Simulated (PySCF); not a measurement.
Someone meant to run HF/cc-pVDZ in PySCF on ClF, singlet, at a GFN2-xTB geometry.

Here is a job for PySCF.
```python
from pyscf import gto, scf

mol = gto.M(
    atom='''
F    -0,00000000   -0.00000000   -1.09952052
Cl    0.00000000    0.00000000    0.58209910
''',
    basis='cc-pvdz',
    verbose=4,
)

mf = scf.RHF(mol)
mf.kernel()
```

Output, abridged:

```
PySCF version 2.14.0

[INPUT] verbose = 4
[INPUT] num. atoms = 2
[INPUT] num. electrons = 26
[INPUT] charge = 0
[INPUT] spin (= nelec alpha-beta = 2S) = 0
[INPUT] symmetry False subgroup None
[INPUT] Mole.unit = angstrom
[INPUT] Symbol           X                Y                Z      unit          X                Y                Z       unit  Magmom
[INPUT]  1 F      0.000000000000   0.000000000000   0.000000000000 AA    0.000000000000   0.000000000000   0.000000000000 Bohr   0.0
[INPUT]  2 Cl     0.000000000000   0.000000000000   0.582099100000 AA    0.000000000000   0.000000000000   1.100007876356 Bohr   0.0

nuclear repulsion = 139.08991316214
number of shells = 10
number of NR pGTOs = 67
number of NR cGTOs = 32
basis = cc-pvdz
ecp = {}

******** <class 'pyscf.scf.hf.RHF'> ********
method = RHF
initial guess = minao
damping factor = 0
level_shift factor = 0
DIIS = <class 'pyscf.scf.diis.CDIIS'>
diis_start_cycle = 1
diis_space = 8
diis_damp = 0
SCF conv_tol = 1e-09
SCF conv_tol_grad = None
SCF max_cycles = 50
direct_scf = True
direct_scf_tol = 1e-13
Set gradient conv threshold to 3.16228e-05
Initial guess from minao.
init E= -562.797944596284
  HOMO = -0.250025675368211  LUMO = 0.215801601605633  gap/eV = 12.67581
cycle= 1 E= -548.024932769631  delta_E= 14.8  |g|= 0.741  |ddm|= 4.09
  HOMO = -0.273727161025649  LUMO = 0.298718484494728  gap/eV = 15.57704
cycle= 2 E= -548.099900185554  delta_E= -0.075  |g|= 0.235  |ddm|=  1.2
  HOMO = -0.319213242236508  LUMO = 0.275051526717131  gap/eV = 16.17077
cycle= 3 E= -548.108385869193  delta_E= -0.00849  |g|= 0.06  |ddm|= 0.245
  HOMO = -0.314323886754773  LUMO = 0.279987569584712  gap/eV = 16.17204
cycle= 4 E= -548.109331668822  delta_E= -0.000946  |g|= 0.0115  |ddm|= 0.122
  HOMO = -0.316990611923578  LUMO = 0.279300579355915  gap/eV = 16.22591
cycle= 5 E= -548.109388748184  delta_E= -5.71e-05  |g|= 0.0025  |ddm|= 0.0358
  HOMO = -0.316655107567979  LUMO = 0.279519733755103  gap/eV = 16.22274
cycle= 6 E= -548.109391466728  delta_E= -2.72e-06  |g|= 0.000507  |ddm|= 0.0111
  HOMO = -0.316789656006916  LUMO = 0.279533615681344  gap/eV = 16.22678
cycle= 7 E= -548.109391602623  delta_E= -1.36e-07  |g|= 6.7e-05  |ddm|= 0.00245
  HOMO = -0.316775090753712  LUMO = 0.279542067948701  gap/eV = 16.22662
cycle= 8 E= -548.109391603925  delta_E= -1.3e-09  |g|= 5.88e-06  |ddm|= 0.000161
  HOMO = -0.316775909930897  LUMO = 0.279541330149656  gap/eV = 16.22662
cycle= 9 E= -548.10939160394  delta_E= -1.48e-11  |g|= 9.52e-07  |ddm|= 1.67e-05
  HOMO = -0.316775693001194  LUMO = 0.279541474141902  gap/eV = 16.22662
Extra cycle  E= -548.10939160394  delta_E= -2.27e-13  |g|= 2.83e-07  |ddm|= 1.98e-06
converged SCF energy = -548.10939160394
```

**Question.** What went wrong, and how is it mended?

**Answer.** A coordinate of atom 1 has a decimal comma. The run ends without an error, but with the wrong result: -548.10939 Eh against -558.84253 Eh for the correct input (10.73 Eh). Signs: nuclear repulsion 139.09 Eh in place of 48.15 Eh. Mend: use a decimal point.
```diff
     atom='''
-F    -0,00000000   -0.00000000   -1.09952052
+F    -0.00000000   -0.00000000   -1.09952052
```
